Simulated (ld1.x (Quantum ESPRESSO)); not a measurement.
## Building the ultrasoft potential for americium (Am) (LDA (PZ), scalar-relativistic).

ld1.x (Quantum ESPRESSO) 7.5 was run on this input:

```
&input
   title='Am', zed=95., rel=1, dft='PZ', iswitch=3,
   config='[Rn] 5f7 6d0 7s2 7p0',
   nld=4, rlderiv=3.65, eminld=-6.0, emaxld=5.0, deld=0.02
 /
 &inputp
   pseudotype=3, tm=.true., lloc=-2, rcloc=2.50,
   nlcc=.false.,
   file_pseudopw='Am.UPF', file_wfcaegen='ae.wfc', file_wfcncgen='nc.wfc', file_beta='beta', file_chi='chi', file_wfcusgen='us.wfc'
 /
8
6S  1  0   2.00   0.00  1.75  2.30  0.0
7S  2  0   2.00   0.00  1.75  2.30  0.0
6P  2  1   6.00   0.00  2.30  2.85  0.0
7P  3  1   0.00   0.00  2.30  2.85  0.0
6D  3  2   0.00   0.00  2.55  3.35  0.0
6D  3  2   0.00   4.00  2.55  3.35  0.0
5F  4  3   7.00   0.00  0.90  1.20  0.0
5F  4  3   0.00   0.75  0.90  1.20  0.0
 &test
   configts(1)='5f7 6s2 6p6 6d0 7s2 7p0'
 /
```

Command:

```bash
ld1.x < Am.in > Am.out
```

Resulting log (shortened: banner, matrices, multipoles, cross overlaps and the repeated all-electron block are left out):

```
Program LD1 v.7.5
     --------------------------- All-electron run ----------------------------

     Am
     scalar relativistic calculation

     atomic number is 95.00
     dft =PZ   lsd =0 sic =0 latt =0  beta=0.20 tr2=1.0E-14
     Exchange-correlation= PZ
                           (   1   1   0   0   0   0   0)
     mesh =1293 r(mesh) =  99.09937 a.u. xmin = -7.00 dx = 0.01250
     1 Ry =  13.60569312 eV, c = 137.03599908

     n l     nl                  e(Ry)          e(Ha)          e(eV)
     1 0     1S 1( 2.00)     -9229.1499     -4614.5750   -125568.9818
     2 0     2S 1( 2.00)     -1747.0608      -873.5304    -23769.9737
     2 1     2P 1( 6.00)     -1433.5085      -716.7543    -19503.8769
     3 0     3S 1( 2.00)      -445.5601      -222.7801     -6062.1543
     3 1     3P 1( 6.00)      -359.2791      -179.6396     -4888.2415
     4 0     4S 1( 2.00)      -115.5332       -57.7666     -1571.9090
     4 1     4P 1( 6.00)       -87.4067       -43.7034     -1189.2288
     3 2     3D 1(10.00)      -288.4051      -144.2026     -3923.9516
     5 0     5S 1( 2.00)       -25.9712       -12.9856      -353.3567
     5 1     5P 1( 6.00)       -17.1066        -8.5533      -232.7478
     4 2     4D 1(10.00)       -60.4970       -30.2485      -823.1032
     6 0     6S 1( 2.00)        -3.7535        -1.8767       -51.0689
     5 2     5D 1(10.00)        -8.1727        -4.0864      -111.1953
     4 3     4F 1(14.00)       -32.4176       -16.2088      -441.0644
     6 1     6P 1( 6.00)        -1.6924        -0.8462       -23.0262
     5 3     5F 1( 7.00)        -0.1973        -0.0986        -2.6838
     6 2     6D 1( 0.00)        -0.0995        -0.0498        -1.3541
     7 0     7S 1( 2.00)        -0.2994        -0.1497        -4.0731
     7 1     7P 1( 0.00)        -0.0736        -0.0368        -1.0007

     final scf error:  1.7E-15 reached in  33 iterations

     Etot =  -60750.988905 Ry,  -30375.494453 Ha, -826559.311964 eV

     Ekin =   72582.772756 Ry,   36291.386378 Ha,  987538.932140 eV
     Encl = -154877.506539 Ry,  -77438.753270 Ha,-2107215.825630 eV
     Eh   =   22515.203134 Ry,   11257.601567 Ha,  306334.944447 eV
     Exc  =    -971.458257 Ry,    -485.729128 Ha,  -13217.362922 eV

     normalization and overlap integrals

     s(1S/1S) =  1.000000  <r> =   0.0130  <r2> =    0.0002  r(max) =   0.0076
     s(2S/2S) =  1.000000  <r> =   0.0545  <r2> =    0.0035  r(max) =   0.0460
     s(2P/2P) =  1.000000  <r> =   0.0513  <r2> =    0.0032  r(max) =   0.0396
     s(3S/3S) =  1.000000  <r> =   0.1409  <r2> =    0.0227  r(max) =   0.1298
     s(3P/3P) =  1.000000  <r> =   0.1459  <r2> =    0.0247  r(max) =   0.1331
     s(4S/4S) =  1.000000  <r> =   0.3040  <r2> =    0.1043  r(max) =   0.2890
     s(4P/4P) =  1.000000  <r> =   0.3291  <r2> =    0.1229  r(max) =   0.3115
     s(3D/3D) =  1.000000  <r> =   0.1329  <r2> =    0.0206  r(max) =   0.1090
     s(5S/5S) =  1.000000  <r> =   0.6253  <r2> =    0.4370  r(max) =   0.5967
     s(5P/5P) =  1.000000  <r> =   0.7063  <r2> =    0.5600  r(max) =   0.6677
     s(4D/4D) =  1.000000  <r> =   0.3407  <r2> =    0.1335  r(max) =   0.3154
     s(6S/6S) =  1.000000  <r> =   1.3837  <r2> =    2.1415  r(max) =   1.2632
     s(5D/5D) =  1.000000  <r> =   0.8243  <r2> =    0.7718  r(max) =   0.7472
     s(4F/4F) =  1.000000  <r> =   0.3339  <r2> =    0.1301  r(max) =   0.2715
     s(6P/6P) =  1.000000  <r> =   1.7465  <r2> =    3.4480  r(max) =   1.5237
     s(5F/5F) =  1.000000  <r> =   1.3677  <r2> =    2.4250  r(max) =   0.9595
     s(6D/6D) =  1.000000  <r> =   3.6446  <r2> =   16.5171  r(max) =   2.4501
     s(7S/7S) =  1.000000  <r> =   4.0255  <r2> =   18.3991  r(max) =   3.3910
     s(7P/7P) =  1.000000  <r> =   6.2121  <r2> =   44.4658  r(max) =   5.1224

     ------------------------ End of All-electron run ------------------------

     --------------------- Generating US pseudopotential ---------------------

      Generating local potential from pseudized AE potential:
      Matching radius rcloc =   2.5000
      Enforcing V''(0)=0 (lloc=-2)

      Local pseudo, rcloc= 2.512 Estimated cut-off energy=     5.16 Ry

      Wfc   6S  rcut= 1.770  Using Troullier-Martins method
      Wfc-us  6S rcutus= 2.273  Estimated cut-off energy=    10.86 Ry

      Wfc   7S  rcut= 1.770  Using Troullier-Martins method
      Wfc-us  7S rcutus= 2.273  Estimated cut-off energy=    21.80 Ry

      Wfc   6P  rcut= 2.273  Using Troullier-Martins method
      Wfc-us  6P rcutus= 2.847  Estimated cut-off energy=    10.64 Ry

      Wfc   7P  rcut= 2.273  Using Troullier-Martins method
      Wfc-us  7P rcutus= 2.847  Estimated cut-off energy=    19.71 Ry

      Wfc   6D  rcut= 2.576  Using Troullier-Martins method
      Wfc-us  6D rcutus= 3.391  Estimated cut-off energy=     9.87 Ry

      Wfc   6D  rcut= 2.576  Using Troullier-Martins method
      Wfc-us  6D rcutus= 3.391  Estimated cut-off energy=    12.58 Ry

      Wfc   5F  rcut= 0.901  Using Troullier-Martins method
      Wfc-us  5F rcutus= 1.187  Estimated cut-off energy=   110.05 Ry

      Wfc   5F  rcut= 0.901  Using Troullier-Martins method
      Wfc-us  5F rcutus= 1.187  Estimated cut-off energy=   112.80 Ry

     ------------------- End of pseudopotential generation -------------------

     Computing logarithmic derivative in   3.63240
     Computing logarithmic derivative in   3.63240
     Computing the partial wave expansion
     R is outside the sphere for l=    0 j= 0.00
     R is outside the sphere for l=    0 j= 0.00
     R is outside the sphere for l=    1 j= 0.00
     R is outside the sphere for l=    1 j= 0.00
     R is outside the sphere for l=    2 j= 0.00
     R is outside the sphere for l=    2 j= 0.00
     R is outside the sphere for l=    3 j= 0.00
     R is outside the sphere for l=    3 j= 0.00

     ---------------------- Testing the pseudopotential ----------------------

     Am
     scalar relativistic calculation

     atomic number is 95.00   valence charge is 17.00
     dft =PZ   lsd =0 sic =0 latt =0  beta=0.20 tr2=1.0E-14
     mesh =1293 r(mesh) =  99.09937 xmin = -7.00 dx = 0.01250

     n l     nl             e AE (Ry)        e PS (Ry)    De AE-PS (Ry)
     4 3     5F   1( 7.00)       -0.19725       -0.28410        0.08684  !
     1 0     6S   1( 2.00)       -3.75350       -3.84018        0.08668  !
     2 1     6P   1( 6.00)       -1.69240       -1.77630        0.08390  !
     3 2     6D   1( 0.00)       -0.09952       -0.12938        0.02986  !
     2 0     7S   1( 2.00)       -0.29937       -0.26206       -0.03731  !
     3 1     7P   1( 0.00)       -0.07355       -0.07833        0.00478

     eps = 9.0E-15  iter = 25

     Etot =  -60750.988905 Ry,  -30375.494453 Ha, -826559.311964 eV
     Etotps =  -165.927721 Ry,     -82.963860 Ha,   -2257.561646 eV

     Ekin =      98.128821 Ry,      49.064410 Ha,    1335.110623 eV
     Encl =    -326.166726 Ry,    -163.083363 Ha,   -4437.724382 eV
     Ehrt =     150.569737 Ry,      75.284868 Ha,    2048.605634 eV
     Ecxc =     -17.683038 Ry,      -8.841519 Ha,    -240.589987 eV
     Epseu=     -70.776514 Ry,     -35.388257 Ha,    -962.963535 eV

     ---------------------- End of pseudopotential test ----------------------
```

Generation and configuration tests took about 2.1 s on one core of a shared server CPU.

Transferability test of the new file with ld1.x, input:

```
&input
   title='Am', zed=95., rel=1, dft='PZ', iswitch=2,
   config='[Rn] 5f7 6d0 7s2 7p0'
 /
 &test
   file_pseudo='Am.UPF', nconf=10,
   configts(1)='5f7 6s2 6p6 6d0 7s2 7p0',
   configts(2)='5f7 6s2 6p6 6d0 7s1 7p0',
   configts(3)='5f7 6s2 6p6 6d0 7s0 7p0',
   configts(4)='5f6 6s2 6p6 6d0 7s0 7p0',
   configts(5)='5f7 6s2 6p6 6d0 7s0 7p2',
   configts(6)='5f5 6s2 6p6 6d0 7s0 7p0',
   configts(7)='5f7 6s2 6p5 6d0 7s2 7p0',
   configts(8)='5f6 6s2 6p6 6d0 7s2 7p0',
   configts(9)='5f7 6s2 6p6 6d0 7s2 7p0', lsdts(9)=1,
   configts(10)='5f7 6s2 6p6 6d0 7s1 7p0', lsdts(10)=1
 /
```

```bash
ld1.x < Am.test.in > Am.test.out
```

Pseudopotential blocks of its output, shortened (energy terms left out):

```
     ---------------------- Testing the pseudopotential ----------------------

     n l     nl             e AE (Ry)        e PS (Ry)    De AE-PS (Ry)
     4 3     5F   1( 7.00)       -0.19725       -0.28410        0.08684  !
     1 0     6S   1( 2.00)       -3.75350       -3.84018        0.08668  !
     2 1     6P   1( 6.00)       -1.69240       -1.77630        0.08390  !
     3 2     6D   1( 0.00)       -0.09952       -0.12938        0.02986  !
     2 0     7S   1( 2.00)       -0.29937       -0.26206       -0.03731  !
     3 1     7P   1( 0.00)       -0.07355       -0.07833        0.00478

     eps = 4.2E-15  iter = 25

     Etot =  -60750.988905 Ry,  -30375.494453 Ha, -826559.311965 eV
     Etotps =  -165.927721 Ry,     -82.963861 Ha,   -2257.561653 eV

     ---------------------- End of pseudopotential test ----------------------

          ---------------------- Testing the pseudopotential ----------------------

     n l     nl             e AE (Ry)        e PS (Ry)    De AE-PS (Ry)
     4 3     5F   1( 7.00)       -0.66400       -0.71413        0.05013  !
     1 0     6S   1( 2.00)       -4.22470       -4.27140        0.04669  !
     2 1     6P   1( 6.00)       -2.16313       -2.20655        0.04342  !
     3 2     6D   1( 0.00)       -0.51480       -0.54696        0.03216  !
     2 0     7S   1( 1.00)       -0.68631       -0.60347       -0.08284  !
     3 1     7P   1( 0.00)       -0.38350       -0.35866       -0.02484  !

     eps = 9.5E-15  iter = 19

     Etot =  -60750.500412 Ry,  -30375.250206 Ha, -826552.665668 eV
     Etotps =  -165.497777 Ry,     -82.748888 Ha,   -2251.711963 eV
     dEtot_ae =       0.488494 Ry
     dEtot_ps =       0.429944 Ry,   Delta E=       0.058550 Ry

     ---------------------- End of pseudopotential test ----------------------
```

The test run then stopped with an error in chargeps: “negative rho”.
